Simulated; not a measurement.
Compare A (`FC1(F)O[SiH2][SiH2]1`) with its isomer B (`O=C([SiH3])[SiH](F)F`).

Gas-phase electronic energies from the program, PBE0-D4/def2-TZVP geometries. CCSD(T)/CBS is the MP2 limit (def2-TZVPP, def2-QZVPP) plus CCSD(T) − MP2 in def2-TZVPP, frozen cores. Functionals use def2-TZVPP. B3LYP here is the variant with VWN-RPA as its local correlation; programs differ in this. One conformer a species, not always the lowest.

A:

Z-matrix (Å, degrees):
```
C
F 1 1.353
O 1 1.381 2 108.9
Si 1 1.963 2 115.4 3 -113.9
F 1 1.353 2 105.9 3 117.0
Si 3 1.695 1 107.6 2 -122.4
H 4 1.483 1 113.5 2 -126.5
H 4 1.483 1 113.6 2 2.1
H 6 1.483 3 110.8 1 119.1
H 6 1.483 3 110.8 1 -119.2
```

B:

```xyz
10

O     1.082    1.524    0.696
C     0.405    0.600    0.287
Si   -1.376    0.290    0.988
Si    1.209   -0.505   -1.063
F     0.802   -2.018   -0.799
F     0.599   -0.091   -2.469
H    -2.268   -0.084   -0.141
H    -1.847    1.514    1.677
H    -1.281   -0.855    1.930
H     2.676   -0.376   -1.107
```

Q: Which is lower in electronic energy at CCSD(T)/CBS, and by how much? (Estimate.)

A: the program gave: B, by 251.4 kJ/mol.

Q: Give E(B) − E(A) in kJ/mol with PBE0-D4, PBE-D4, CCSD/def2-TZVPP, B3LYP-D4, CCSD(T)/def2-TZVPP, B3LYP, B2PLYP. (Estimate.)

A: the program gave: PBE0-D4 -211.2, PBE-D4 -213.0, CCSD/def2-TZVPP -250.9, B3LYP-D4 -250.1, CCSD(T)/def2-TZVPP -247.8, B3LYP -251.4, B2PLYP -255.9. None reverses the order clearly.

Largest T1 diagnostic: 0.014.

In def2-TZVPP, CCSD(T) changes the Hartree–Fock value by +22.4 kJ/mol (the triples alone add +3.1 kJ/mol) and MP2 changes it by +12.6 kJ/mol.

Wall-clock times of runs on species here (10 atoms): PBE-D4/def2-TZVPP single point (2 runs), 2.9 to 3.3 s each; PBE0-D4/def2-TZVPP single point (2 runs), 3.8 to 4.7 s each; B3LYP-D4/def2-TZVPP single point (2 runs), 6 to 7 s each; MP2/def2-QZVPP single point (2 runs), 30 to 41 s each; PBE0-D4/def2-TZVP relaxation (2 runs), 40 to 93 s each; CCSD(T)/def2-TZVPP single point (2 runs), 5 to 5.2 min each. They ran on 4 threads of Arm Neoverse V1. The hosts were shared with other jobs. The program was a development build.
